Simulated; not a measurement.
Reaction (formal exchange of groups at the Al–O bond): `[CH3][Al]([CH3])[OH]` + `O[B-]1(O)OC=CC=[O+]1` → `[CH3][Al]([CH3])[O]B(O)O` + `O=C/C=C\O`

Isolated molecules relaxed with PBE0-D4/def2-TZVP; ΔE leaves out vibrations. CBS: MP2 limit from def2 TZ/QZ plus the TZ coupled-cluster correction, frozen cores. DFT in def2-TZVPP. B3LYP here is the variant with VWN-RPA as its local correlation; programs differ in this. One conformer a species, not always the lowest.

```json
{"level": "PBE-D4", "ΔE (kcal/mol)": "-11.2", "difference from CCSD(T)/CBS": "-0.5"}
{"level": "PBE0-D4", "ΔE (kcal/mol)": "-10.6", "difference from CCSD(T)/CBS": "0.1"}
{"level": "B3LYP-D4", "ΔE (kcal/mol)": "-11.9", "difference from CCSD(T)/CBS": "-1.2"}
{"level": "B2PLYP", "ΔE (kcal/mol)": "-12.0", "difference from CCSD(T)/CBS": "-1.3"}
{"level": "PBE", "ΔE (kcal/mol)": "-12.2", "difference from CCSD(T)/CBS": "-1.5"}
{"level": "PBE0", "ΔE (kcal/mol)": "-11.3", "difference from CCSD(T)/CBS": "-0.6"}
{"level": "SCS-MP2/def2-TZVPP", "ΔE (kcal/mol)": "-11.0", "difference from CCSD(T)/CBS": "-0.3"}
{"level": "HF/def2-QZVPP", "ΔE (kcal/mol)": "-13.7", "difference from CCSD(T)/CBS": "-3.0"}
{"level": "SCS-MP2/def2-QZVPP", "ΔE (kcal/mol)": "-11.5", "difference from CCSD(T)/CBS": "-0.8"}
{"level": "CCSD/CBS(def2)", "ΔE (kcal/mol)": "-11.2", "difference from CCSD(T)/CBS": "-0.5"}
{"level": "CCSD(T)/CBS", "ΔE (kcal/mol)": "-10.7", "difference from CCSD(T)/CBS": "0"}
```

Largest T1 diagnostic among the species: 0.018.

In def2-TZVPP, CCSD(T) changes the Hartree–Fock value by +3.2 kcal/mol (the triples alone add +0.5 kcal/mol) and MP2 changes it by +3.3 kcal/mol. From PBE to PBE0 (25 % exact exchange), in def2-TZVPP and without D4, ΔE moves by +0.8 kcal/mol. The D4 term adds +1.5 kcal/mol with B3LYP and +0.8 kcal/mol with PBE0; it sums over pairs of atoms, weighted by their polarisabilities, and B3LYP, whose exchange is more repulsive, gets the larger term.

CCSD(T)/CBS has its own doubt, a few kJ/mol and more with outer-core shells, so smaller differences from it don't rank the levels.

Wall-clock times of runs on species here (9 to 15 atoms): PBE-D4/def2-TZVPP single point (4 runs), 2.3 to 5.5 s each on 2 threads, plus one NVIDIA H100 GPU for 2 of the runs; B3LYP-D4/def2-TZVPP single point (4 runs), 2.4 to 10 s each on 2 threads, plus one NVIDIA H100 GPU for 2 of the runs; CCSD(T)/def2-TZVPP single point (4 runs), 8 s to 3.5 min each on 2 threads, plus one NVIDIA H100 GPU for 2 of the runs; PBE0-D4/def2-TZVP vibrational analysis (2 runs), 84 s to 4.7 min each on 2 threads. The processor was AMD EPYC 7R13 (where recorded). Some hosts and some GPUs were shared, so the times are rough. The program was a development build.
